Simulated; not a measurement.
Reactions of CH$_{8}$GeSSi, SMILES `C[SiH2][GeH2][SH]`.

Gas-phase electronic energies from the program, PBE0-D4/def2-TZVP geometries. CCSD(T)/CBS adds triple-zeta CCSD(T) − MP2 to the extrapolated MP2 energy (def2 sets, frozen cores). This one scheme is used for every species, atoms too. DFT in def2-TZVPP. B3LYP here is the variant with VWN-RPA as its local correlation; programs differ in this. No spin–orbit coupling; open shells (•) take unrestricted orbitals. Spin–orbit coupling would lower the free atoms: a little for C, S, Si; clearly for Ge. def2 core potentials past Kr. Bonds to Ge, Te are less sure, by a few kJ/mol each and by 10 to 20 or more in all where they break to atoms, as the def2 sets lack core-valence functions. Scalar relativity is left out up to krypton. One conformer a species, not always the lowest.

```json
{"reaction": "`C[SiH2][GeH2][SH]` + PH₃ → `C[SiH2][GeH2][PH2]` + H₂S", "CCSD(T)/CBS(def2) (eV)": "?"}
{"reaction": "`C[SiH2][GeH2][SH]` + HCl → `[SH][GeH2][Cl]` + `C[SiH3]`", "CCSD(T)/CBS(def2) (eV)": "-0.55"}
{"reaction": "`C[SiH2][GeH2][SH]` + `O[SiH3]` → `[SiH3][O][GeH2][SH]` + `C[SiH3]`", "CCSD(T)/CBS(def2) (eV)": "?"}
{"reaction": "`C[SiH2][GeH2][SH]` → C• + Ge• + 8 H• + S• + Si•", "CCSD(T)/CBS(def2) (eV)": "38.97"}
{"reaction": "`C[SiH2][GeH2][SH]` + BH₃ → `B[SiH2]C` + `[SH][GeH3]`", "CCSD(T)/CBS(def2) (eV)": "0.44"}
{"reaction": "`C[SiH2][GeH2][SH]` + `[CH2]1[AlH][SiH2]1` → `C[SiH2][SiH]1[CH2][AlH]1` + `[SH][GeH3]`", "CCSD(T)/CBS(def2) (eV)": "?"}
{"reaction": "`C[SiH2][GeH2][SH]` → `C[SiH3]` + `[SH][GeH]`", "CCSD(T)/CBS(def2) (eV)": "1.22"}
{"reaction": "`C[SiH2][GeH2][SH]` + `OB(O)[TeH]` → `C[SiH2][Te]B(O)O` + `[SH][GeH3]`", "CCSD(T)/CBS(def2) (eV)": "-0.53"}
{"reaction": "`C[SiH2][GeH2][SH]` → `[SH][GeH2]`• + `C[SiH2]`•", "CCSD(T)/CBS(def2) (eV)": "3.35"}
{"reaction": "`C[SiH2][GeH2][SH]` + CH₄ → `C[SiH2][GeH2][CH3]` + H₂S", "CCSD(T)/CBS(def2) (eV)": "0.70"}
```

Fill in the missing values. (Estimate.)

The program gave: `C[SiH2][GeH2][SH]` + PH₃ → `C[SiH2][GeH2][PH2]` + H₂S: +0.21 eV; `C[SiH2][GeH2][SH]` + `O[SiH3]` → `[SiH3][O][GeH2][SH]` + `C[SiH3]`: -0.30 eV; `C[SiH2][GeH2][SH]` + `[CH2]1[AlH][SiH2]1` → `C[SiH2][SiH]1[CH2][AlH]1` + `[SH][GeH3]`: +0.08 eV.

Largest T1 diagnostic: 0.015, for `[SH][GeH]`.

Wall times of runs on species here (2 to 14 atoms): PBE0-D4/def2-TZVPP single point (21 runs), 0.2 to 17 s each on 2 to 4 threads, plus one NVIDIA H100 GPU for 2 of the runs; CCSD(T)/def2-TZVPP single point (21 runs), 0.25 s to 14 min each on 2 to 4 threads, plus one NVIDIA H100 GPU for 2 of the runs; PBE0-D4/def2-TZVP relaxation (21 runs), 0.6 s to 2.7 min each on 2 to 4 threads, plus one NVIDIA H100 GPU for 2 of the runs; PBE0-D4/def2-TZVP vibrational analysis (15 runs), 1.5 to 92 s each on 2 to 4 threads. They ran on various AMD EPYC and Arm Neoverse processors (where recorded). Some hosts and some GPUs were shared, so the times are rough. The program was a development build.
